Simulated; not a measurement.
A geometry optimisation was started from the structure below. GaH3, start shape: T-shaped.

```xyz
4

Ga    -0.4015     0.0000     0.0000
H     -0.4015     0.0000     1.6062
H     -0.4015     0.0000    -1.6062
H      1.2046     0.0000     0.0000
```
Charge 0, spin multiplicity 1.

### Question
What does the optimisation end at, by PBE-D3(BJ)/def2-TZVP, restricted?

### Answer
After 6 energy evaluations the energy has fallen by 26.3 kcal/mol and the intended bonds are there, in a shape that is trigonal planar. The end point (D3h): minimum.

Final distances Ga1–H2 1.577 Å, Ga1–H3 1.577 Å, Ga1–H4 1.577 Å; angles at Ga1 120, 120, 120°.

Bonds are judged by distance (1.2 times the sum of covalent radii, 1.32 for bridging hydrogen, 1.5 where pieces are held stiffly; atoms across a flat four-ring of two O, N, S or halogen bridges, and doubly bridged s-block atoms, are not joined).

The first relaxation and Hessian took very roughly 10 core-seconds.
